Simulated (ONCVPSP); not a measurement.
**Pseudopotential generation for Fr (Z = 87): ONCV, PBE, fully relativistic.**

* Element: francium (Fr)
* Generator: ONCVPSP 4.0.1
* Type: optimised norm-conserving Vanderbilt (ONCV)
* Functional: PBE
* Relativity: fully relativistic
* Frozen core: [Xe] 4f14 5d10
* Valence charge: 9
* Reference configuration: 6s2 6p6 7s1
* Partial waves: 6s+7s: rc 2.80 bohr, ncon 5, nbas 9, qcut 3.8 1/bohr, 2 projectors; 6p: rc 2.30 bohr, ncon 3, nbas 6, qcut 3.6 1/bohr, 2 projectors, debl 2.9 Ha; d scattering state at 0.24 Ha: rc 2.75 bohr, ncon 4, nbas 6, qcut 3 1/bohr, 2 projectors, debl 2.9 Ha
* Local potential: polynomial inside 1.75 bohr (lpopt 3, dvloc0 0 Ha)
* Core correction: Teter function, fcfact 4.5, rcfact 1.6

Open shells are filled in proportion to 2j + 1.

(1) Does the generator finish with these settings?

Answers

(1) No. ONCVPSP 4.0.1 stopped with "test_data: must have ncon+3 <= nbas <= ncon+5, l= 2": the input breaks a rule of the program on the basis size: nbas must lie between ncon + 3 and ncon + 5.

Cost: the ONCVPSP run behind this lasted 0.01 s of wall time on one thread (processor not recorded).
